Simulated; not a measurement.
Values are calculated unless marked as measured or tabulated.
Species: Ir III. Configuration: [Xe] 4f14 5d7. Code: a radial shooting solver on a logarithmic mesh with Libxc functionals. Model: Dirac Kohn-Sham, PBEsol, spin-unpolarised, spherical densities, finite nucleus; open shells fill j = l - 1/2 first; Fermi nuclear charge, rms radius 5.4032 fm.

Radial electron density D(r) = 4 pi r^2 rho(r):

```
   r/bohr * D(r) (the largest magnitude, 142, reaches the edge; | marks zero)
0.0006525 | *
0.0007535 | *
0.0008703 |  *
 0.001005 |   *
 0.001161 |    *
  0.00134 |     *
 0.001548 |      *
 0.001788 |       *
 0.002065 |         *
 0.002385 |           *
 0.002754 |              *
  0.00318 |                 *
 0.003673 |                    *
 0.004242 |                       *
 0.004899 |                           *
 0.005658 |                              *
 0.006482 |                                  *
 0.007486 |                                     *
 0.008645 |                                       *
 0.009984 |                                         *
  0.01153 |                                          *
  0.01332 |                                          *
  0.01538 |                                        *
  0.01776 |                                       *
  0.02051 |                                     *
  0.02369 |                                     *
  0.02736 |                                      *
   0.0316 |                                         *
  0.03649 |                                             *
  0.04214 |                                                  *
  0.04867 |                                                     *
  0.05621 |                                                      *
  0.06491 |                                                   *
  0.07497 |                                               *
  0.08658 |                                           *
  0.09999 |                                          *
   0.1155 |                                             *
   0.1334 |                                                 *
    0.154 |                                                  *
   0.1779 |                                              *
   0.2054 |                                      *
   0.2372 |                              *
    0.274 |                          *
   0.3164 |                            *
   0.3654 |                               *
    0.422 |                               *
   0.4874 |                          *
   0.5629 |                   *
   0.6449 |              *
   0.7447 |          *
   0.8601 |       *
   0.9933 |      *
    1.147 |     *
    1.325 |    *
     1.53 |  *
    1.767 | *
    2.041 |*
    2.357 |*
    2.722 *
    3.143 *
     3.63 *
    4.192 *
    4.842 *
    5.592 *
```

D(r) has 4 maxima, at r = 0.0118, 0.0536, 0.149, 0.393 bohr, and minima at 0.0231, 0.0961, 0.276 bohr, inside which lie 2.02, 11.06, 29.92 electrons.

Time and hardware: the run behind this needed 0.18 s of wall time on one thread (processor not recorded).
